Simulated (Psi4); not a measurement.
The Psi4 input:
```
memory 2 GB

molecule mol {
-1 1
C    -0.117821    0.972440    0.004025
C     1.209498    1.067841    0.011328
Cl   -0.597010   -0.858959   -0.007172
H     1.976858    0.281243    0.011540
H     1.622248    2.079383    0.018277
}

set {
  basis 6-31g
  reference rks
}

energy('tpss')
print_variables()
```

Question: What does this run give for the total energy, nuclear repulsion energy, number of basis functions?

Answer: 
```json
{
 "total_energy": "-537.5299 Eh",
 "nuclear_repulsion_energy": "77.9649 Eh",
 "number_of_basis_functions": "35"
}
```

A gas-phase anion may not be bound at this level; its values then depend on the basis.
